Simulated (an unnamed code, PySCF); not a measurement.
Input for the unnamed code:
Unnamed-code input:
```yaml
crystal:
  periodic: [false, false, false]
  atoms:
    - {symbol: C, position_ang: [-0.98064296, -0.44169372, 0.33910862]}
    - {symbol: C, position_ang: [-0.78671266, 0.71385808, -0.37846853]}
    - {symbol: N, position_ang: [0.54588291, 0.89431659, -0.58365786]}
    - {symbol: C, position_ang: [1.07915436, -0.16618464, 0.02403332]}
    - {symbol: N, position_ang: [0.22576324, -1.01314642, 0.60084281]}
    - {symbol: H, position_ang: [-1.90558721, -0.89219903, 0.67960034]}
    - {symbol: H, position_ang: [-1.51764997, 1.41936128, -0.75583757]}
    - {symbol: H, position_ang: [2.15092169, -0.33123172, 0.04790212]}
basis:
  gaussian:
    orbitals: cc-pVDZ
hamiltonian:
  xc: pbe0
total_charge: -1
accuracy: high
```

Q: Write the same job for PySCF.

A: Several could match; the one computed here: 
```python
from pyscf import gto, scf, dft

mol = gto.Mole()
mol.atom = '''
    C    -0.98064296   -0.44169372    0.33910862
    C    -0.78671266    0.71385808   -0.37846853
    N     0.54588291    0.89431659   -0.58365786
    C     1.07915436   -0.16618464    0.02403332
    N     0.22576324   -1.01314642    0.60084281
    H    -1.90558721   -0.89219903    0.67960034
    H    -1.51764997    1.41936128   -0.75583757
    H     2.15092169   -0.33123172    0.04790212
'''
mol.basis = 'cc-pvdz'
mol.charge = -1
mol.verbose = 4
mol.build()

mf = dft.RKS(mol)
mf.xc = 'pbe0'
mf.grids.atom_grid = (99, 590)
mf.grids.prune = None
mf.kernel()
```

Both were run: the unnamed code gave -225.391952 Eh and PySCF -225.391952 Eh, 0.000 mEh apart.
